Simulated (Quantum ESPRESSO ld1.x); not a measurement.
Ac III, 87 electrons, occupied as [Rn] 7s0.75 7p0.25 (fractional occupations, a model configuration). All-electron calculation, Dirac Kohn-Sham, revPBE, spin-unpolarised, spherical densities, point nucleus; open shells fill j = l - 1/2 first. Program: ld1.x of Quantum ESPRESSO 7.5.

Unscreened Slater integrals over Kohn-Sham orbitals (eV). Large and small components are both included. Empty in this configuration: 6d3/2, 6d5/2, 7p3/2.

integral           value
F0(7p3/2,7p3/2)   5.0966
F2(7p3/2,7p3/2)   2.8272
F0(7p3/2,7p1/2)   5.3207
G2(7p3/2,7p1/2)   2.8299
F0(7p3/2,6d5/2)   5.9636
F2(7p3/2,6d5/2)   2.4405
G1(7p3/2,6d5/2)   1.3638
G3(7p3/2,6d5/2)   1.0818
F0(7p3/2,7s1/2)   5.6445
G1(7p3/2,7s1/2)   3.0721
F0(7p3/2,6d3/2)   6.0029
F2(7p3/2,6d3/2)   2.3794
G1(7p3/2,6d3/2)   1.2151
G3(7p3/2,6d3/2)  0.99127
F0(7p1/2,7p1/2)   5.5975
F0(7p1/2,6d5/2)   6.4234
G3(7p1/2,6d5/2)   1.5297
F0(7p1/2,7s1/2)   6.0094
G1(7p1/2,7s1/2)   3.9154
F0(7p1/2,6d3/2)   6.4731
G1(7p1/2,6d3/2)   1.9025
F0(6d5/2,6d5/2)   8.3611
F2(6d5/2,6d5/2)   4.4797
F4(6d5/2,6d5/2)   3.0019
F0(6d5/2,7s1/2)   7.2237
G2(6d5/2,7s1/2)   2.7610
F0(6d5/2,6d3/2)   8.5011
F2(6d5/2,6d3/2)   4.5494
G2(6d5/2,6d3/2)   4.5418
G4(6d5/2,6d3/2)   3.0442
F0(7s1/2,7s1/2)   6.5846
F0(7s1/2,6d3/2)   7.2994
G2(7s1/2,6d3/2)   2.6076
F0(6d3/2,6d3/2)   8.6506
F2(6d3/2,6d3/2)   4.6344

Timing: the run behind this needed 2 s of wall time on one thread (processor not recorded).
